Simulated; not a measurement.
Consider the ligand exchange at the Si–C bond: `O[SiH](O)C[SiH](F)F` + `N[SiH](Cl)Cl` → `O[SiH](O)N[SiH](Cl)Cl` + `C[SiH](F)F`.

Gas-phase electronic energies from the program, PBE0-D4/def2-TZVP geometries. CCSD(T)/CBS adds triple-zeta CCSD(T) − MP2 to the extrapolated MP2 energy (def2 sets, frozen cores). Functionals use def2-TZVPP. One conformer a species, not always the lowest.

`O[SiH](O)C[SiH](F)F`:

Cartesian coordinates in Å:
```
O -1.298 0.954 -1.500
Si -1.396 -0.124 -0.271
O -1.216 -1.689 -0.715
C -0.089 0.299 1.016
Si 1.626 0.166 0.388
F 1.780 1.121 -0.885
F 1.856 -1.318 -0.160
H -0.432 1.209 -1.822
H -2.769 -0.011 0.253
H -0.330 -2.029 -0.860
H -0.205 -0.374 1.873
H -0.258 1.322 1.371
H 2.732 0.475 1.313
```

`N[SiH](Cl)Cl`:

Cartesian coordinates in Å:
```
N -0.531 -0.083 -0.974
Si 0.127 -0.050 0.584
Cl 1.437 -1.608 0.730
Cl 1.171 1.658 1.053
H 0.056 -0.254 -1.775
H -1.316 0.505 -1.204
H -0.944 -0.169 1.587
```

`O[SiH](O)N[SiH](Cl)Cl`:

Cartesian coordinates in Å:
```
O 0.820 -0.660 2.287
Si 0.718 -0.637 0.657
O 0.192 -2.122 0.210
N -0.371 0.660 0.322
Si -0.713 1.416 -1.155
Cl -2.729 1.682 -1.362
Cl -0.006 0.188 -2.643
H 0.994 -1.511 2.693
H 2.004 -0.350 -0.013
H 0.149 -2.314 -0.728
H -0.966 0.912 1.101
H -0.094 2.735 -1.367
```

`C[SiH](F)F`:

Z-matrix (Å, degrees):
```
C
Si 1 1.840
H 1 1.092 2 110.7
H 1 1.093 2 110.6 3 -120.1
H 1 1.093 2 110.6 3 120.1
F 2 1.591 1 109.8 3 58.6
F 2 1.591 1 109.8 3 -58.5
H 2 1.477 1 114.8 3 -179.9
```

| level | ΔE (eV) |
| --- | --- |
| ωB97X-V | -0.64 |
| ωB97M-V | -0.64 |
| PBE | -0.56 |
| HF/def2-TZVPP | -0.79 |
| SCS-MP2/def2-TZVPP | -0.71 |
| CCSD(T)/def2-TZVPP | -0.68 |
| MP2/def2-QZVPP | -0.69 |
| CCSD/CBS(def2) | -0.69 |

Problem. What does CCSD(T)/CBS give? (Estimate.)

Solution. The calculation gave: -0.67 eV. The listed levels differ from it by 0.03, 0.03, 0.11, -0.12, -0.04, -0.01, -0.02, -0.02 eV.

Largest T1 diagnostic among the species: 0.012.

From PBE to PBE0 (25 % exact exchange), in def2-TZVPP and without D4, ΔE moves by −0.04 eV. In def2-TZVPP, CCSD(T) changes the Hartree–Fock value by +0.12 eV (the triples alone add +0.02 eV) and MP2 changes it by +0.10 eV.

CCSD(T)/CBS has its own doubt, a few kJ/mol and more with outer-core shells, so smaller differences from it don't rank the levels.

Wall times of runs on species here (7 to 13 atoms): PBE0-D4/def2-TZVPP single point (4 runs), 2.8 to 4.7 s each on 2 threads, plus one NVIDIA H100 GPU for 2 of the runs; B97M-V/def2-TZVPP single point (2 runs), 6.5 to 9 s each on 2 threads; MP2/def2-QZVPP single point (4 runs), 4.4 to 14 s each on 2 threads, plus one NVIDIA H100 GPU for 2 of the runs; PBE0-D4/def2-TZVP vibrational analysis (2 runs), 90 s to 2.1 min each on 2 threads. The processor was AMD EPYC 7R13 (where recorded). Some hosts and some GPUs were shared, so the times are rough. The program was a development build.
